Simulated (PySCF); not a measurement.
A table of computed properties in which two entries of one column were swapped by mistake.

```csv
no.,species (SMILES),level of the electronic properties,HOMO energy,smallest rotational constant,HOMO–LUMO gap,dipole moment
1,C[C@@H](CC(F)(F)F)SC(F)(F)F,PBE0/pcSseg-1,-7.82 eV,4.486 GHz,7.53 eV,1.05 D
2,CC(C)(C#N)CC(=O)C=O,PBE0/pcSseg-1,-7.87 eV,0.703 GHz,4.68 eV,3.35 D
3,C=Cc1nc(F)cs1,PBE0/pcSseg-1,-6.80 eV,0.969 GHz,4.94 eV,2.32 D
4,CP1(=O)CCPCC1,PBE0/pcSseg-1,-7.27 eV,0.975 GHz,7.58 eV,4.49 D
5,Cc1cnn(C(C)C)n1,PBE0/pcSseg-1,-7.12 eV,0.982 GHz,7.40 eV,0.23 D
6,N#CCN,PBE0/pcSseg-1,-7.85 eV,0.350 GHz,8.28 eV,2.54 D
```

Geometries and rotational constants: GFN2-xTB. All species are isolated and taken at one optimised geometry, non-relativistic unless stated; the electronic structure was computed with PySCF and density fitting.

Dipoles, sizes and rotational constants follow the conformer. The torsions of the flexible species, by atom-mapped SMILES:
- `[CH3:1][C@@H:2]([CH2:3][C:4]([F:5])([F:6])[F:7])[S:8][C:9]([F:10])([F:11])[F:12]`: C1–C2–C3–C4 -68°, C2–C3–C4–F5 -166°, C1–C2–S8–C9 91°, C2–S8–C9–F10 -62°
- `[CH3:1][C:2]([CH3:3])([C:4]#[N:5])[CH2:6][C:7](=[O:8])[CH:9]=[O:10]`: C1–C2–C6–C7 60°, C2–C6–C7–O8 5°, C6–C7–C9–O10 -2°
- `[CH2:1]=[CH:2][c:3]1[n:4][c:5]([F:6])[cH:7][s:8]1`: C1–C2–C3–N4 0°
- `[CH3:1][c:2]1[cH:3][n:4][n:5]([CH:6]([CH3:7])[CH3:8])[n:9]1`: N4–N5–C6–C7 -60°
- `[N:1]#[C:2][CH2:3][NH2:4]`: H–N4–C3–C2 -60°, H–N4–C3–C2 60°

The conformers of `CP1(=O)CCPCC1` aren't listed.

Which two entries changed places?

The smallest rotational constant of rows 1 and 6. The true values are 0.350 GHz for `C[C@@H](CC(F)(F)F)SC(F)(F)F` (18 atoms, 106 electrons) and 4.486 GHz for `N#CCN` (8 atoms, 30 electrons), the smallest and the largest in that column.

Restore the column in rising order.

row 1: 0.350 GHz, row 2: 0.703 GHz, row 3: 0.969 GHz, row 4: 0.975 GHz, row 5: 0.982 GHz, row 6: 4.486 GHz.

Give the restored column in cm⁻¹.

row 1: 0.0117 cm⁻¹, row 2: 0.0235 cm⁻¹, row 3: 0.0323 cm⁻¹, row 4: 0.0325 cm⁻¹, row 5: 0.0328 cm⁻¹, row 6: 0.1496 cm⁻¹.

Run times: 6 timed runs behind this (PBE0/pcSseg-1 NMR shielding; inputs of 8 to 20 atoms) took 6.2 s to 2.1 min of wall time each (median 37 s), on one thread of various Arm Neoverse and Intel Xeon processors (where recorded). Some hosts were shared with other jobs.
